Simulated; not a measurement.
Reaction (formal exchange of groups at a Ge–C bond): `F[CH2][GeH2][Br]` + BH₃ → `[BH2][GeH2][Br]` + fluoromethane

Isolated molecules relaxed with PBE0-D4/def2-TZVP; ΔE leaves out vibrations. CBS: MP2 limit from def2 TZ/QZ plus the TZ coupled-cluster correction, frozen cores. This one scheme is used for every species. Functionals use def2-TZVPP. For Br, Ge outer-core shells are correlated without core-valence functions, which leaves a few kJ/mol of doubt a bond. Scalar relativity is left out up to krypton. Each species was taken in one conformer, which may not be the lowest.

`F[CH2][GeH2][Br]`:

```xyz
8

F     2.003   -0.377    0.268
C     0.894    0.450    0.334
Ge   -0.691   -0.522   -0.319
Br   -2.433    0.990   -0.141
H     1.075    1.335   -0.281
H     0.745    0.761    1.371
H    -1.032   -1.728    0.563
H    -0.562   -0.909   -1.796
```

BH₃:

Z-matrix (Å, degrees):
```
B
H 1 1.193
H 1 1.193 2 120.0
H 1 1.193 2 120.0 3 180.0
```

`[BH2][GeH2][Br]`:

Cartesian coordinates in Å:
```
B -0.154 -1.059 0.733
Ge 0.259 0.618 -0.380
Br -1.636 1.382 -1.486
H 0.734 -1.568 1.348
H -1.248 -1.527 0.775
H 0.740 1.796 0.486
H 1.306 0.358 -1.477
```

`CF`:

Z-matrix (Å, degrees):
```
C
F 1 1.376
H 1 1.092 2 109.1
H 1 1.092 2 109.1 3 -120.0
H 1 1.092 2 109.1 3 120.0
```

Is it downhill or uphill in electronic energy at CCSD(T)/CBS, and by how much? (An estimate is asked.)

The program gave: Downhill: ΔE = -22.9 kJ/mol.

What do these levels give: revPBE-D4, PBE0-D4, B2PLYP, PBE-QIDH, r2SCAN0, SCS-MP2/def2-QZVPP? (An estimate is asked.)

Computed: revPBE-D4 -23.7, PBE0-D4 -26.5, B2PLYP -20.9, PBE-QIDH -23.9, r2SCAN0 -25.3, SCS-MP2/def2-QZVPP -18.1 kJ/mol.

Largest T1 diagnostic among the species: 0.010.

Leaving LDA and LC-ωPBE aside and taking each functional with its dispersion term where it has one, the values, not all of them listed here, spread over 7.6 kJ/mol, from HSE06-D4 to ωB97M-V.

Wall-clock times of runs on species here (4 to 8 atoms): HSE06-D4/def2-TZVPP single point (2 runs), 0.45 to 0.65 s each on 2 threads; LC-wPBE/def2-TZVPP single point (2 runs), 3.1 to 4.2 s each on 2 to 4 threads; CCSD(T)/def2-QZVPP single point (2 runs), 4.6 to 16 s each on 2 threads; PBE0-D4/def2-TZVP vibrational analysis (4 runs), 3.5 s to 3.5 min each on 2 to 4 threads. The processor was Arm Neoverse V1 (where recorded). Some hosts were shared, and the program was a development build.
